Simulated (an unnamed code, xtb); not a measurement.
PBE against CCSD(T) for AlH2F, multiplicity 1. Each level is taken at its own relaxed geometries (xtb for GFN1-xTB, GFN2-xTB; the unnamed code for the rest; where no basis is named, def2-TZVP; correlated levels with the program's default frozen cores; DFT functionals carry a dispersion term only where D3 is named; B3LYP without a tag has the VWN-RPA local term).

The structure compared is the lowest at CCSD(T) among those that both levels reach and that pass the checks made (modes over 15 cm⁻¹, clear bonding, no singlet with degenerate open orbitals and, where defined, T1 under 0.022 for singlets or 0.03 for open shells and <S²> within 0.1 of the pure value). Its geometry at CCSD(T):

```xyz
4

Al    -0.0538     0.0000     0.0000
H     -0.7723     0.0000     1.3970
H     -0.7723     0.0000    -1.3970
F      1.5984     0.0000     0.0000
```
Charge 0, spin multiplicity 1.

| quantity | GFN1-xTB | GFN2-xTB | B3LYP/6-31G* | HF | PBE | CAM-B3LYP | MP2 | CCSD(T) | PBE − CCSD(T) |
|---|---|---|---|---|---|---|---|---|---|
| mean Al–H bond (Å) | 1.506 | 1.527 | 1.582 | 1.567 | 1.586 | 1.566 | 1.567 | 1.571 | +0.015 |
| mean F–Al bond (Å) | 1.650 | 1.641 | 1.657 | 1.630 | 1.668 | 1.648 | 1.656 | 1.652 | +0.016 |
| highest mode (cm⁻¹) | 1864 | 1876 | 1980 | 2050 | 1923 | 2006 | 2034 | 2003 | -81 |
| harmonic zero-point energy (kcal/mol) | 8.79 | 9.12 | 9.76 | 10.13 | 9.31 | 9.77 | 9.88 | 9.75 | -0.44 |

The ab initio and DFT runs are restricted. Only some starts were tried; other isomers or loose complexes may lie lower. Modes are matched by rank, not by symmetry. 

CCSD(T) is a level with limits of its own, so these are differences from it and not errors. Differences are taken before rounding.
Bonds are judged by distance (1.2 times the sum of covalent radii, 1.32 for bridging hydrogen, 1.5 where pieces are held stiffly; atoms across a flat four-ring of two O, N, S or halogen bridges, and doubly bridged s-block atoms, are not joined).
